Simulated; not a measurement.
Starting geometry of a relaxation: CH4F2Si2, drawn as FC(F)=[SiH][SiH3].

```xyz
9

Si    -1.5799    -0.1280     0.0682
F      1.5609     0.0198     1.7249
F      3.0617     0.2444    -0.0705
C      1.7914     0.1173     0.3906
Si     0.5126     0.0810    -0.6852
H     -1.7058    -1.3887     0.8144
H     -1.8933     1.0009     0.9567
H     -2.5118    -0.1334    -1.0691
H      0.7644     0.1868    -2.1300
```
Charge 0, spin multiplicity 1.

Problem. Does this structure survive relaxation with B3LYP (VWN5)/def2-TZVP, restricted as run, and what comes out?

Solution. After 8 energy evaluations the energy has fallen by 37.20 kJ/mol and the intended bonds are there. The end point (Cs): saddle of order 1 or more (80i, 36i cm⁻¹; values under 40i may be noise). The lowest imaginary mode moves mainly H7, H6, H8, H9. The symmetry of the start probably held the run here.
Pushed off the saddle, the structure relaxes by a further 2.27 kJ/mol and now the bonds are those of the previous point (now against before: another conformation, F–C–Si–Si torsions 24/167° against 0/180°). The end point (C1): minimum.

Final geometry:
```xyz
9

Si    -1.6519    -0.0895     0.0643
F      1.7295    -0.5621     1.5514
F      3.0720     0.2923     0.0922
C      1.8051    -0.0174     0.3414
Si     0.4916     0.0467    -0.8252
H     -1.5511    -0.8161     1.3496
H     -2.2397     1.2537     0.2833
H     -2.5282    -0.8379    -0.8669
H      0.8607     0.8860    -1.9809
```

Another start of this set ends 459.3 kJ/mol lower at this level (F[SiH](F)C=[SiH2]; C1). Bonds are judged by distance (1.2 times the sum of covalent radii, 1.32 for bridging hydrogen, 1.5 where pieces are held stiffly; atoms across a flat four-ring of two O, N, S or halogen bridges, and doubly bridged s-block atoms, are not joined).
